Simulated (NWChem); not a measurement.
System: CH₇AlO; SMILES of its parts O.[CH3][AlH2]

Input file for NWChem:

```
start job
memory heap 200 mb stack 900 mb global 1100 mb
geometry units angstroms noautosym nocenter noautoz
  Al     0.588942     0.072350    -0.161074
  H      0.968419    -0.429471    -1.656211
  H      1.624472    -0.324494     1.022502
  C     -0.517878     1.693558     0.045777
  H     -1.364022     1.726835    -0.673087
  H      0.091575     2.605295    -0.139094
  H     -0.938533     1.795616     1.068751
  O     -0.697665    -1.506060     0.214597
  H     -0.702227    -2.098414    -0.563565
  H     -0.334636    -2.039710     0.949340
end
basis spherical
  * library def2-tzvp
end
dft
  xc pbe0
  iterations 150
end
tddft
  cis
  ecut -17.5
  nroots 6
  notriplet
end
task tddft energy
```

Excerpt of the output:

```
             Northwest Computational Chemistry Package (NWChem) 7.3.0
             --------------------------------------------------------

                             Geometry "geometry" -> ""
                             -------------------------

 Output coordinates in angstroms (scale by  1.889725989 to convert to a.u.)

  No.       Tag          Charge          X              Y              Z
 ---- ---------------- ---------- -------------- -------------- --------------
    1 Al                  13.0000     0.58894200     0.07235000    -0.16107400
    2 H                    1.0000     0.96841900    -0.42947100    -1.65621100
    3 H                    1.0000     1.62447200    -0.32449400     1.02250200
    4 C                    6.0000    -0.51787800     1.69355800     0.04577700
    5 H                    1.0000    -1.36402200     1.72683500    -0.67308700
    6 H                    1.0000     0.09157500     2.60529500    -0.13909400
    7 H                    1.0000    -0.93853300     1.79561600     1.06875100
    8 O                    8.0000    -0.69766500    -1.50606000     0.21459700
    9 H                    1.0000    -0.70222700    -2.09841400    -0.56356500
   10 H                    1.0000    -0.33463600    -2.03971000     0.94934000

 Effective nuclear repulsion energy (a.u.)     108.4907210633

                                 NWChem DFT Module
                                 -----------------

 Summary of "ao basis" -> "ao basis" (spherical)
 ------------------------------------------------------------------------------
       Tag                 Description            Shells   Functions and Types
 ---------------- ------------------------------  ------  ---------------------
 Al                        def2-tzvp                13       37   5s5p2d1f
 H                         def2-tzvp                 4        6   3s1p
 C                         def2-tzvp                11       31   5s3p2d1f
 O                         def2-tzvp                11       31   5s3p2d1f

            General Information
            -------------------
          SCF calculation type: DFT
          Wavefunction type:  closed shell.
          No. of atoms     :    10
          No. of electrons :    34
           Alpha electrons :    17
            Beta electrons :    17
          Charge           :     0
          Spin multiplicity:     1
          Use of symmetry is: off; symmetry adaption is: off
          Maximum number of iterations: 150
          AO basis - number of functions:   141
                     number of shells:    63
          Convergence on energy requested:  1.00D-06
          Convergence on density requested:  1.00D-05
          Convergence on gradient requested:  5.00D-04

              XC Information
              --------------
                         PBE0 Method XC Functional
                     Hartree-Fock (Exact) Exchange  0.250
          PerdewBurkeErnzerhof Exchange Functional  0.750
            Perdew 1991 LDA Correlation Functional  1.000 local
           PerdewBurkeErnz. Correlation Functional  1.000 non-local

             Grid Information
             ----------------
          Grid used for XC integration:  medium
          Radial quadrature: Mura-Knowles
          Angular quadrature: Lebedev.
          Tag              B.-S. Rad. Rad. Pts. Rad. Cut. Ang. Pts.
          ---              ---------- --------- --------- ---------
          Al                  1.25       88          10.0       590
          H                   0.35       45          12.0       434
          C                   0.70       49          11.0       434
          O                   0.60       49          11.0       434
          Grid pruning is: on
          Number of quadrature shells:   501
          Spatial weights used:  Erf1

      Superposition of Atomic Density Guess
      -------------------------------------

 Sum of atomic energies:        -357.82912374

      Non-variational initial energy
      ------------------------------

[...]

                                NWChem TDDFT Module
                                -------------------

            General Information
            -------------------
           No. of orbitals :     282
            Alpha orbitals :     141
             Beta orbitals :     141
        Alpha frozen cores :       0
         Beta frozen cores :       0
     Alpha frozen virtuals :       0
      Beta frozen virtuals :       0
         Spin multiplicity :       1
    Number of AO functions :     141
        Use of symmetry is : off
      Symmetry adaption is : off
         Schwarz screening :  0.10D-07

              XC Information
              --------------
                  PBE0 Method XC Functional
              Hartree-Fock (Exact) Exchange   0.25
   PerdewBurkeErnzerhof Exchange Functional   0.75
     Perdew 1991 LDA Correlation Functional   1.00 local
    PerdewBurkeErnz. Correlation Functional   1.00 non-local

             TDDFT Information
             -----------------
          Calculation type : Tamm-Dancoff TDDFT
         Wavefunction type : Restricted singlets
          No. of electrons :      34
           Alpha electrons :      17
            Beta electrons :      17
              No. of roots :       6
          Max subspacesize :    5200
            Max iterations :     100
               Target root :       1
           Target symmetry : none
             Energy Cutoff :-0.18D+02
      Symmetry restriction : off
                 Algorithm : Optimal
        Davidson threshold :  0.10D-03

    6 smallest eigenvalue differences (eV)
--------------------------------------------------------
  No. Spin  Occ  Vir  Irrep   E(Occ)    E(Vir)   E(Diff)
--------------------------------------------------------
    1    1    2   18 a       -19.302    -0.022   524.650
    2    1    2   19 a       -19.302     0.041   526.369
    3    1    2   20 a       -19.302     0.058   526.813
    4    1    2   21 a       -19.302     0.061   526.907
    5    1    2   22 a       -19.302     0.101   527.995
    6    1    2   23 a       -19.302     0.111   528.262
--------------------------------------------------------

  Entering Davidson iterations
  Restricted singlet excited states

  Iter   NTrls   NConv    DeltaV     DeltaE      Time
  ----  ------  ------  ---------  ---------  ---------
    1      6       0     0.12E+00   0.10+100       53.2
    2     12       0     0.20E-01   0.90E-02       48.6
    3     18       0     0.74E-02   0.11E-02       50.3
    4     24       2     0.16E-02   0.39E-04       51.2
    5     28       6     0.92E-04   0.32E-06       49.1
  ----  ------  ------  ---------  ---------  ---------
  Convergence criterion met

  Ground state a        -359.782821446697 a.u.

  ----------------------------------------------------------------------------
  Root   1 singlet a             19.198428673 a.u.              522.4160 eV
  ----------------------------------------------------------------------------
     Transition Moments    X -0.01037   Y  0.02696   Z  0.00145
     Dipole Oscillator Strength                    0.0107048288
     Electric Quadrupole                           0.0003639398
     Magnetic Dipole                               0.0002731039
     Total Oscillator Strength                     0.0113418724

     Occ.    2  a   ---  Virt.   18  a        0.98129
     Occ.    2  a   ---  Virt.   19  a        0.06409
     Occ.    2  a   ---  Virt.   20  a       -0.15194
     Occ.    2  a   ---  Virt.   23  a       -0.05277
     Occ.    2  a   ---  Virt.   36  a        0.05507
  ----------------------------------------------------------------------------
  Root   2 singlet a             19.260853908 a.u.              524.1147 eV
  ----------------------------------------------------------------------------
     Transition Moments    X  0.01203   Y  0.00194   Z  0.04953
     Dipole Oscillator Strength                    0.0334102524
     Electric Quadrupole                           0.0010017183
     Magnetic Dipole                               0.0015870590
     Total Oscillator Strength                     0.0359990297

     Occ.    2  a   ---  Virt.   21  a       -0.98330
     Occ.    2  a   ---  Virt.   24  a        0.08456
     Occ.    2  a   ---  Virt.   37  a       -0.06351
     Occ.    2  a   ---  Virt.   39  a        0.09198
     Occ.    2  a   ---  Virt.   47  a        0.08694
  ----------------------------------------------------------------------------
  Root   3 singlet a             19.298738269 a.u.              525.1456 eV
  ----------------------------------------------------------------------------
     Transition Moments    X  0.01361   Y  0.02196   Z -0.00414
     Dipole Oscillator Strength                    0.0088092720
     Electric Quadrupole                           0.0003571567
     Magnetic Dipole                               0.0000061603
     Total Oscillator Strength                     0.0091725889

     Occ.    2  a   ---  Virt.   18  a       -0.14959
     Occ.    2  a   ---  Virt.   19  a        0.78659
     Occ.    2  a   ---  Virt.   20  a       -0.53432
     Occ.    2  a   ---  Virt.   23  a       -0.22690
     Occ.    2  a   ---  Virt.   25  a       -0.08910
     Occ.    2  a   ---  Virt.   30  a        0.06958
     Occ.    2  a   ---  Virt.   33  a       -0.05244
  ----------------------------------------------------------------------------
  Root   4 singlet a             19.301424335 a.u.              525.2187 eV
  ----------------------------------------------------------------------------
     Transition Moments    X  0.00576   Y -0.02238   Z -0.00051
     Dipole Oscillator Strength                    0.0068751049
     Electric Quadrupole                           0.0002528107
     Magnetic Dipole                               0.0001375061
     Total Oscillator Strength                     0.0072654216

[...]
```

Level: PBE0/def2-TZVP, restricted-window TDA. The geometry was optimised at PBE-D3(BJ)/def2-SVP. The quadrupole and magnetic terms of the printed total strengths depend on the origin.
